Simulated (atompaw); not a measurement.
# Np: one change to a PAW (atompaw) potential, before and after

| Item | Value |
| --- | --- |
| Element | neptunium |
| Generator | atompaw 4.2.0.5 |
| Type | PAW |
| Functional | PBE |
| Relativity | scalar-relativistic |
| Frozen core | [Rn] |
| Valence charge | 7 |
| Reference configuration | 5f5 6d0 7s2 7p0 |
| Partial waves | 7s (bound): rc 3.00 bohr; 7s channel at 2.15 Ry: rc 3.00 bohr; 7p (bound, empty): rc 3.00 bohr; 7p channel at 3.55 Ry: rc 3.00 bohr; 6d (bound, empty): rc 3.00 bohr; 6d channel at 2.55 Ry: rc 3.00 bohr; 5f (bound): rc 3.00 bohr; 5f channel at 1 Ry: rc 1.40 bohr |
| Local potential | bessel scheme, radius 2.50 bohr |
| Core correction | smooth core density matched at 2.50 bohr |
| Augmentation charge | besselshape compensation charge, radius 2.25 bohr; PAW radius 3.00 bohr; waves and projectors: custom rrkj gramschmidtortho |

Change: all radii scaled by about 1.03 (s 3.10, p 3.10, d 3.10, f 3.10 bohr); local potential bessel scheme, radius 2.58 bohr; augmentation besselshape compensation charge, radius 2.32 bohr; PAW radius 3.10 bohr; waves and projectors: custom rrkj gramschmidtortho; core correction smooth core density matched at 2.58 bohr.

Cutoffs: the cutoffs (Ry, on a coarse ladder) from which the occupation-weighted sum of valence levels, in a spherical-Bessel basis at the reference potential, stays within 10 and 1 mRy of its value at 400 Ry; they do not see the model core or the augmentation charge, which bear on the density cutoff.

Question: What does the change do?

Answer: The potential gets softer (15 Ry and 18 Ry → 12 Ry and 15 Ry); the bound ghosts move from p, s to p. A larger radius leaves more room for a smooth pseudo-wave, so fewer plane waves are needed.

| quantity | base | changed |
| --- | --- | --- |
| cutoff, loose | 15 Ry | 12 Ry |
| cutoff, tight | 18 Ry | 15 Ry |
| bound ghosts | p, s | p |
| lowest overlap eigenvalue by channel | s 0.67, p 0.08, d 0.37, f 0.42 | s 0.70, p 0.06, d 0.86, f 0.51 |

 A true bound ghost makes a file unfit for plane-wave use even where its test errors are small: the radial tests pick states by their node count and pass the ghost by. The cutoffs see the waves, projectors and local potential, not the compensation charge or the core.

Timing: of two timed runs behind this, the shorter took 45 s of wall time and the longer 46 s, on one thread (processor not recorded).
